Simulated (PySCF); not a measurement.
Calculation: PBE-D3(BJ)/def2-TZVP // B3LYP-D3(BJ)/def2-TZVP (PySCF 2.14.0). All species are isolated molecules in the gas phase. One relaxed conformer stands for a flexible species; it need not be the lowest. Excitations are Tamm–Dancoff values on a coarser integration grid. The basis has no diffuse functions, so Rydberg states are missing or too high.

Reference species (SMILES): `O=C1C=CCC1` (neutral, multiplicity 1).

```
Quantity                  Value
----------------------  -------
S1–T1 gap (TDA)         0.41 eV
S1 oscillator strength    0.000
```

Changed species: `C1=CCC(=O)C1`.

Q: Give the shifts of the S1–T1 gap (TDA) and S1 oscillator strength.

A: the S1–T1 gap (TDA) goes up by 0.14 eV, to 0.55 eV; the S1 oscillator strength is nearly the same.
